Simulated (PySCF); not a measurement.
# What settings do to a single point of [TaH4]+

The sound run of [TaH4]+ (singlet; a saddle point, relaxed within its symmetry) uses PySCF 2.14.0, RKS PBE0, Ta def2-SVP with ECP60, H def2-SVP; non-relativistic Hamiltonian with scalar-relativistic core potentials where named; density fitting; no spin-orbit coupling, grid (50, 194), threshold 1e-8 Eh and 55 cycles, at the relaxed geometry:

```xyz
5

Ta    0.1303    0.8102    0.0000
H     1.2381   -1.3701    0.0000
H    -0.6200    2.3673    0.0000
H    -1.2189   -0.2545    0.0000
H     0.4764   -1.5227    0.0000
```

There Ta1 has a Mulliken charge of 0.97 e and the dipole about the centre of mass is 2.73 D. Each run below changes one thing and starts from free metal ions and neutral atoms unless it says otherwise; with 55 cycles, smearing, a level shift and second-order steps follow where DIIS fails, and their cycles count. Energy shifts count from the sound run.

```
                                                       change    outcome  cycles  energy shift (eV)  largest force component (eV/Å)  charge on Ta1 (e)  dipole about the centre of mass (D)
start from a density of up to 30 smeared cycles (not counted)  converged      10             0.0000                            0.01               0.97                                 2.73
                                       all coordinates × 1.12  converged      10               0.70                            2.58               0.92                                 2.75
```

Task: One further run converged with energy shift (eV) 85.44, largest force component (eV/Å) 14.17, charge on Ta1 (e) 0.77, dipole about the centre of mass (D) 2.43. Which change was it?
A. threshold 0.001
B. grid (15, 26)
C. spin (2S) set to 12, limit 76 cycles

Result: C.

Task: And the other changes listed?

Result: 
```tsv
change	outcome	cycles	energy shift (eV)	largest force component (eV/Å)	charge on Ta1 (e)	dipole about the centre of mass (D)
grid (15, 26)	converged	11	-1.15	0.38	0.98	2.84
threshold 0.001	converged	6	0.0003	0.02	0.97	2.74
```

Unsound on purpose, so not properties of the compound: grid (15, 26); spin (2S) set to 12, limit 76 cycles.

Forces carry noise of the integration grid, about 0.01 to 0.03 eV/Å.

On relaxing from the template, bonds within or between ligands changed, so the formula names the start rather than the bonding at the end. The relaxed state isn't the lowest spin state tried at its geometry.

Run times: 7 timed runs behind this (inputs of 5 atoms) took 0.6 to 35 s of wall time each (median 1.2 s), on 2 threads of Arm Neoverse N1. The hosts were shared with other jobs.
